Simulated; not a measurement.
Reactions of `CC[SiH2]C`.

Isolated molecules relaxed with PBE0-D4/def2-TZVP; ΔE leaves out vibrations. CCSD(T)/CBS adds triple-zeta CCSD(T) − MP2 to the extrapolated MP2 energy (def2 sets, frozen cores). This one scheme is used for every species. Functionals use def2-TZVPP. Elements past krypton have def2 core potentials. For Ge, Te outer-core shells are correlated without core-valence functions, which leaves a few kJ/mol of doubt a bond. Scalar relativity is left out up to krypton. One conformer a species, not always the lowest.

```
                                                    reaction  MP2/CBS(def2) (eV)  ωB97M-V (eV)  r2SCAN-D4 (eV)  PBE0-D4 (eV)  CCSD(T)/CBS(def2) (eV)
                   `CC[SiH2]C` + `OBO` → `CCOBO` + `C[SiH3]`                0.83          0.72            0.72          0.74                    0.75
       `CC[SiH2]C` + `O[SiH2]F` → `C[SiH2]O[SiH2]F` + ethane               -1.27         -1.25           -1.26         -1.18                   -1.26
                  `CC[SiH2]C` + H₂Te → `CC[SiH2][TeH]` + CH₄               -0.88         -0.71           -0.76         -0.79                   -0.79
                       `CC[SiH2]C` + H–F → `C[SiH2]CF` + CH₄                0.72          0.49            0.45          0.54                    0.61
`CC[SiH2]C` + `[NH2][Ge][SH]` → `C[S][Ge][NH2]` + `CC[SiH3]`                0.58          0.62            0.61          0.58                    0.59
             `CC[SiH2]C` + silanol → `C[SiH2]C[SiH2]O` + CH₄               -0.77         -0.75           -0.78         -0.75                   -0.74
    `CC[SiH2]C` + `[NH2][ZnH]` → `C[SiH2][NH][ZnH]` + ethane               -0.81         -0.78           -0.80         -0.75                   -0.80
```

Largest T1 diagnostic: 0.016, for `[NH2][ZnH]`.

Wall-clock times of runs on species here (2 to 15 atoms): PBE0-D4/def2-TZVPP single point (19 runs), 0.15 to 6 s each on 2 to 4 threads, plus one NVIDIA H100 GPU for one of the runs; PBE0-D4/def2-TZVP vibrational analysis (14 runs), 1.2 s to 4.7 min each on 2 to 4 threads. They ran on various AMD EPYC, Arm Neoverse and Intel Xeon processors (where recorded). Some hosts and some GPUs were shared, and the program was a development build.
